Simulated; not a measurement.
Reactions of CH4GeOS (`C[O][Ge][SH]`).

Isolated molecules relaxed with PBE0-D4/def2-TZVP; ΔE leaves out vibrations. CCSD(T)/CBS is the MP2 limit (def2-TZVPP, def2-QZVPP) plus CCSD(T) − MP2 in def2-TZVPP, frozen cores. This one scheme is used for every species. Functionals use def2-TZVPP. Triplets are unrestricted, without spin–orbit coupling. def2 core potentials past Kr. For Ge, In outer-core shells are correlated without core-valence functions, which leaves a few kJ/mol of doubt a bond. Scalar relativity is left out up to krypton. Each species was taken in one conformer, which may not be the lowest.

```tsv
reaction	CCSD(T)/CBS(def2) (eV)
`C[O][Ge][SH]` + HCl → `[SH][Ge][Cl]` + CH₃OH	?
`C[O][Ge][SH]` + H₂O → `[OH][Ge][SH]` + CH₃OH	?
`C[O][Ge][SH]` + `[NH2][In]([F])[SH]` → `[SH][Ge][SH]` + `C[O][In]([NH2])[F]`	0.53
`C[O][Ge][SH]` + NH₃ → `C[O][Ge][NH2]` + H₂S	0.28
`C[O][Ge][SH]` + NH₃ → `[NH2][Ge][SH]` + CH₃OH	0.14
`C[O][Ge][SH]` → `O[CH]1[S][GeH2]1`	1.76
`C[O][Ge][SH]` + H₂ → `C[O][GeH]` + H₂S	0.93
`C[O][Ge][SH]` → `[CH2]` (triplet) + `[OH][Ge][SH]`	3.88
```

Fill in the missing values. (Best estimate.)

The calculation gave: `C[O][Ge][SH]` + HCl → `[SH][Ge][Cl]` + CH₃OH: -0.39 eV; `C[O][Ge][SH]` + H₂O → `[OH][Ge][SH]` + CH₃OH: 0.00 eV.

Largest T1 diagnostic: 0.016, for `C[O][In]([NH2])[F]`.

Wall times of runs on species here (2 to 10 atoms): PBE0-D4/def2-TZVPP single point (17 runs), 0.05 to 3.8 s each on 2 to 4 threads; PBE0-D4/def2-TZVP vibrational analysis (14 runs), 0.15 s to 1.7 min each on 2 to 4 threads, plus one NVIDIA H100 GPU for one of the runs. They ran on various AMD EPYC and Arm Neoverse processors (where recorded). Some hosts and some GPUs were shared, so the times are rough. The program was a development build.
